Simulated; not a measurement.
Total energies of Mo(CNH)(CO)5 (C6HMoNO5) from the program at PBE0-D4/def2-TZVP, gas phase (1 Eh = 27.2114 eV = 2625.5 kJ/mol). The reference geometry is relaxed at PBE-D4/def2-SVP.

| state | geometry | energy (Eh) |
| --- | --- | --- |
| charge 0 singlet | reference | -727.98206 |
| charge 1 doublet | reference | -727.67852 |
| charge 1 doublet | relaxed at PBE-D4/def2-SVP | -727.69110 |
| charge -1 doublet | reference | -727.98627 |
| charge 0 triplet | relaxed at PBE-D4/def2-SVP | -727.87126 |
| free Mo atom (septet) | – | -68.10433 |
| free C atom (triplet) | – | -37.80537 |
| free N atom (quartet) | – | -54.54382 |
| free H atom (doublet) | – | -0.50104 |
| free O atom (triplet) | – | -75.01860 |

In the def2 sets Mo takes a core potential; there is no spin–orbit coupling. Single mean-field runs in def2-TZVP are fitted with def2-universal-jkfit.

Task: Work out the vertical ionisation energy to the doublet.

Result: E(charge 1 doublet) − E(charge 0 singlet) = -727.67852 − (-727.98206) = 0.30354 Eh = 8.26 eV. For comparison, −ε of the highest occupied level is 6.78 eV at this level, 1.48 eV less.

Task: Work out the vertical electron affinity, to the doublet.

Result: E(charge 0 singlet) − E(charge -1 doublet) = -727.98206 − (-727.98627) = 0.00421 Eh = 0.11 eV. The basis lacks diffuse functions, which makes affinities too small.

Task: Give the fundamental gap IE − EA, the Mulliken electronegativity (IE + EA)/2 and the hardness (IE − EA)/2.

Result: From the values in Eh: IE − EA = 0.30354 − 0.00421 = 0.29933 Eh = 8.15 eV; (IE + EA)/2 = 4.19 eV; (IE − EA)/2 = 4.07 eV. The HOMO–LUMO gap of the same run is 5.14 eV, 3.01 eV smaller than the fundamental gap.

Task: How much does the charge 1 doublet relax, and what is the adiabatic ionisation energy?

Result: Relaxation: -727.67852 − (-727.69110) = 0.01258 Eh = 0.34 eV. Adiabatic ionisation energy: 0.29096 Eh = 7.92 eV, without zero-point energy. 

Task: Which of the charge 0 states is lowest, and how far above it are the others?

Result: The singlet. triplet: -727.87126 − (-727.98206) = 0.11080 Eh = 290.9 kJ/mol. A quintet, which d6 allows, wasn't run and may lie lower.

Task: What is the binding energy per atom against free atoms?

Result: Atoms: 1 × (-68.10433) + 6 × (-37.80537) + 1 × (-54.54382) + 1 × (-0.50104) + 5 × (-75.01860) = -725.07441 Eh. Binding: -725.07441 − (-727.98206) = 2.90765 Eh = 79.12 eV, or 5.65 eV for each of 14 atoms (no zero-point energy, no counterpoise term).

At PBE0-D4/def2-TZVP the highest occupied level of the charge -1 doublet lies above zero (up to 1.46 eV). By energy differences its removal costs 0.11 eV (vertical, to the charge 0 singlet, at PBE0-D4/def2-TZVP); self-interaction error and the lack of diffuse functions both raise the level.

Timing: 5 timed runs behind this (PBE0-D4/def2-TZVP single point; inputs of 14 atoms) needed 8.5 to 17 s of wall time each (median 10 s), on one NVIDIA H100 GPU, with 2 threads of AMD EPYC 7R13. Launch command: `dft run in.yaml --threads 2 --pin off --events-out ev --progress --plain --max-ram 32768MiB --backend cuda --devices 0, --max-vram 18GiB`. The hosts and some GPUs were shared, and the program was a development build.
